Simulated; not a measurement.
Compare A (`C[C@H]1[SiH2][C@@H]1Cl`) with its isomer B (`C=C([SiH3])CCl`).

Calculated with an electronic-structure code (gas phase, PBE0-D4/def2-TZVP geometries, no zero-point term in ΔE). CCSD(T)/CBS adds triple-zeta CCSD(T) − MP2 to the extrapolated MP2 energy (def2 sets, frozen cores). Functionals use def2-TZVPP. B3LYP here is the variant with VWN-RPA as its local correlation; programs differ in this. Each species was taken in one conformer, which may not be the lowest.

Q: Which isomer does CCSD(T)/CBS put lower? Give the gap. (Best estimate.)

A: the program gave: B, by 47.2 kJ/mol.

Q: Give E(B) − E(A) in kJ/mol with ωB97M-V, B2PLYP, PBE-D4, B3LYP, HF/def2-TZVPP, CCSD/def2-TZVPP, CCSD(T)/def2-TZVPP. (An estimate is asked.)

A: the program gave: ωB97M-V -40.8, B2PLYP -49.6, PBE-D4 -30.0, B3LYP -51.7, HF/def2-TZVPP -77.4, CCSD/def2-TZVPP -50.8, CCSD(T)/def2-TZVPP -49.5. None reverses the order clearly.

Largest T1 diagnostic: 0.011.

In def2-TZVPP, CCSD(T) changes the Hartree–Fock value by +27.9 kJ/mol (the triples alone add +1.3 kJ/mol) and MP2 changes it by +37.8 kJ/mol.

Wall times of runs on species here (12 atoms): PBE-D4/def2-TZVPP single point (2 runs), 3.3 to 3.5 s each; PBE0-D4/def2-TZVP vibrational analysis, 11 min. They ran on 4 threads of AMD EPYC 7R43 (where recorded). Some hosts were shared with other jobs. The program was a development build.
